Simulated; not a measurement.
The first iterations of a band of CH$_{5}$GaO (8 atoms, charge 0, multiplicity 1).

Method: RKS PBE-D4/def2-SVP.

* movable images: 5
* climbing image: yes
* spring: 5.0 eV/Å²
* optimiser: quadratic models (default)
* start path: through a guess of the saddle point
* force threshold: 0.05 eV/Å
* iteration limit: 60
* end points: relaxed

Initial state:

```xyz
8
Properties=species:S:1:pos:R:3
Ga 0.083 -0.186 0.309
H 0.163 -0.275 1.887
O 1.649 -0.260 -0.599
H 2.422 -0.348 -0.013
C -1.479 0.000 -0.868
H -2.202 -0.822 -0.694
H -2.005 0.955 -0.665
H -1.158 -0.016 -1.928
```

Final state:

```xyz
8
Properties=species:S:1:pos:R:3
Ga -0.970 -0.814 1.014
H 1.894 -0.434 0.926
O 1.177 0.120 0.562
H 1.323 0.130 -0.405
C -1.425 -0.095 -0.884
H -2.490 -0.259 -1.157
H -1.227 0.999 -0.961
H -0.810 -0.600 -1.668
```

| iteration | highest image above the first end (eV) | largest band force component (eV/Å) |
| --- | --- | --- |
| 1 | 5.593 | 22.717 |
| 2 | 2.770 | 2.070 |
| 3 | 2.411 | 1.272 |

**Question.** Does the band converge within its limit, and where does its top end?

**Answer.** The forces met the threshold. It ended after 11 iterations with the highest image 2.237 eV above the first end. Neighbouring images differ by up to 1.6 eV, so the band resolves the path poorly. A vibrational analysis at the climbing image gives 2 clearly imaginary modes (1113i, 42i cm⁻¹): a point of higher order, so a lower path passes nearby. The orbitals stay closed-shell, which can raise the energy where a bond breaks towards radicals; this wasn't checked here.

Run time: 71 s on 2 threads of Arm Neoverse V1, on a shared host, peak memory 0.12 GiB.
